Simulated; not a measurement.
Calculated with an electronic-structure code (gas phase, PBE0-D4/def2-TZVP geometries, no zero-point term in ΔE). CCSD(T)/CBS adds triple-zeta CCSD(T) − MP2 to the extrapolated MP2 energy (def2 sets, frozen cores). This one scheme is used for every species. DFT in def2-TZVPP. B3LYP here is the variant with VWN-RPA as its local correlation; programs differ in this. One conformer a species, not always the lowest.

Consider the formal exchange of groups at a B–Si bond: `B[SiH](C)BF` + `COCS` → `COCBF` + `B[SiH](C)S`.

`B[SiH](C)BF`:

Z-matrix (Å, degrees):
```
Si
C 1 1.880
B 1 2.041 2 112.7
B 1 2.001 2 115.7 3 -116.8
H 1 1.496 2 111.1 3 117.9
H 2 1.092 1 111.3 3 -60.3
H 2 1.092 1 110.2 3 59.5
H 2 1.092 1 111.1 3 179.1
F 3 1.324 1 120.0 2 -19.2
H 3 1.203 1 123.9 2 162.0
H 4 1.197 1 122.1 2 18.1
H 4 1.196 1 120.4 2 -166.0
```

`COCS`:

Cartesian coordinates in Å:
```
C 0.867 0.488 0.984
O 0.332 0.779 -0.285
C -0.182 -0.326 -0.945
S -1.704 -1.033 -0.233
H 1.686 -0.240 0.908
H 0.100 0.091 1.656
H 1.255 1.422 1.388
H -0.381 -0.020 -1.971
H 0.527 -1.164 -0.953
H -2.500 0.002 -0.549
```

`COCBF`:

Cartesian coordinates in Å:
```
C -0.084 -0.971 -1.220
O 0.467 -1.035 0.065
C -0.101 -0.079 0.933
B 0.363 1.399 0.696
F -0.141 2.344 1.476
H -1.161 -1.192 -1.206
H 0.057 0.019 -1.679
H 0.423 -1.715 -1.835
H -1.203 -0.150 0.941
H 0.206 -0.354 1.952
H 1.174 1.734 -0.122
```

`B[SiH](C)S`:

```xyz
11

B    -0.420    0.716   -1.824
Si   -0.278    0.382    0.151
C     0.219   -1.369    0.597
S     1.112    1.813    0.950
H    -0.041    1.727   -2.338
H    -0.935   -0.102   -2.530
H    -1.644    0.639    0.708
H     1.207   -1.607    0.197
H     0.250   -1.499    1.681
H    -0.504   -2.080    0.187
H     1.034    1.381    2.220
```

Q: Is it downhill or uphill in electronic energy at CCSD(T)/CBS, and by how much? (An estimate is asked.)

A: Computed: Downhill: ΔE = -28.4 kcal/mol.

Q: What do these levels give: PBE-D4, r2SCAN-D4, B3LYP, HF/def2-TZVPP, HF/def2-QZVPP, SCS-MP2/def2-QZVPP? (An estimate is asked.)

A: The calculation gave: PBE-D4 -24.3, r2SCAN-D4 -27.1, B3LYP -27.3, HF/def2-TZVPP -32.1, HF/def2-QZVPP -32.1, SCS-MP2/def2-QZVPP -29.7 kcal/mol.

Largest T1 diagnostic among the species: 0.014.

In def2-TZVPP, CCSD(T) changes the Hartree–Fock value by +4.0 kcal/mol (the triples alone add +0.9 kcal/mol) and MP2 changes it by +2.2 kcal/mol. From PBE to PBE0 (25 % exact exchange), in def2-TZVPP and without D4, ΔE moves by −2.7 kcal/mol.

Wall times of runs on species here (10 to 12 atoms): PBE-D4/def2-TZVPP single point (4 runs), 1.9 to 7 s each on 2 to 4 threads; PBE0-D4/def2-TZVPP single point (4 runs), 2.2 to 8.5 s each on 2 to 4 threads; CCSD(T)/def2-QZVPP single point, 29 s on one NVIDIA H100 GPU, with 2 threads; MP2/def2-QZVPP single point (3 runs), 19 to 56 s each on 2 to 4 threads; CCSD(T)/def2-TZVPP single point (4 runs), 7 s to 13 min each on 2 to 4 threads, plus one NVIDIA H100 GPU for one of the runs; PBE0-D4/def2-TZVP vibrational analysis, 5.8 min on 2 threads. They ran on various AMD EPYC and Arm Neoverse processors. The hosts and some GPUs were shared, so the times are rough. The program was a development build.
